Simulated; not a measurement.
Reactions of C₂H₄F₂Ge, SMILES `FC=[CH][GeH2][F]`.

Computed with an electronic-structure code on PBE0-D4/def2-TZVP structures; ΔE is electronic, products minus reactants. CCSD(T)/CBS is the MP2 limit (def2-TZVPP, def2-QZVPP) plus CCSD(T) − MP2 in def2-TZVPP, frozen cores. This one scheme is used for every species. Double bonds are as drawn, so ΔE can hold a change between cis and trans. Functionals use def2-TZVPP. B3LYP here is the variant with VWN-RPA as its local correlation; programs differ in this. For Br, Ga, Ge outer-core shells are correlated without core-valence functions, which leaves a few kJ/mol of doubt a bond. Scalar relativity is left out up to krypton. Each species was taken in one conformer, which may not be the lowest.

```csv
reaction,CCSD(T)/CBS(def2) (eV)
`F/C=[CH]\[GeH2][F]` + `FC(F)(F)[O][GeH3]` → `[F][GeH2][O]C(F)(F)F` + `F/C=[CH]/[GeH3]`,-0.03
`F/C=[CH]\[GeH2][F]` + `[GaH2][Br]` → `[F][GeH2][GaH2]` + `F/C=C/Br`,?
`F/C=[CH]\[GeH2][F]` + `FCO[SiH3]` → `[F][GeH2][O][SiH3]` + `F/C=C\CF`,-0.83
`F/C=[CH]\[GeH2][F]` + `[AlH3]` → `[F][GeH2][AlH2]` + `C=CF`,-0.24
```

Q: Fill in the missing values. (Estimate.)

A: The calculation gave: `F/C=[CH]\[GeH2][F]` + `[GaH2][Br]` → `[F][GeH2][GaH2]` + `F/C=C/Br`: +1.84 eV.

Largest T1 diagnostic: 0.013, for `[F][GeH2][GaH2]`.

Wall-clock times of runs on species here (4 to 9 atoms): PBE0-D4/def2-TZVPP single point (13 runs), 0.35 to 9 s each; PBE0-D4/def2-TZVP vibrational analysis (10 runs), 6 s to 3.1 min each. They ran on 2 to 4 threads of various AMD EPYC and Arm Neoverse processors (where recorded). Some hosts were shared, and the program was a development build.
